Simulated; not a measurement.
The numbers below are computed, except where a source is named.
Isoelectronic series with 2 electrons, all held in the configuration [He], which need not be the ground one along the series. Level of theory: scalar-relativistic Kohn-Sham, LDA (Slater exchange, Perdew-Wang correlation), spin-unpolarised, spherical densities, finite nucleus; Fermi nuclear charge, rms radius of each element as measured or else 0.836 A^(1/3) + 0.57 fm (a radial shooting solver on a logarithmic mesh with Libxc functionals). Total energies (hartree) and mean radii <r> (bohr) (* marks an orbital that is empty in some or all of the ions):

ion     E (hartree)      2p*      2s*        1s
Ar16+    -312.86616   0.2994   0.3517   0.08493
Fe24+    -663.79841   0.2015   0.2375   0.05799
Se32+   -1149.94928   0.1514   0.1783   0.04378
Mo40+   -1776.84262   0.1208   0.1419   0.03495
Sn48+   -2552.03700   0.1002   0.1170   0.02890
Ce56+    -3485.6198  0.08527  0.09890   0.02445
Dy64+    -4590.8974  0.07394  0.08496   0.02102
W72+     -5885.6407  0.06502  0.07381   0.01827
Pb80+    -7393.5642  0.05780  0.06462   0.01599
Th88+    -9146.5929  0.05180  0.05682   0.01405
Cf96+   -11190.7624  0.04674  0.05004   0.01235
Sg104+  -13590.0554  0.04238  0.04401   0.01083
Fl112+  -16439.8682  0.03859  0.03852  0.009432

Run times: 13 timed runs behind this took 0.02 to 0.03 s of wall time each (median 0.03 s), on one thread (processor not recorded).
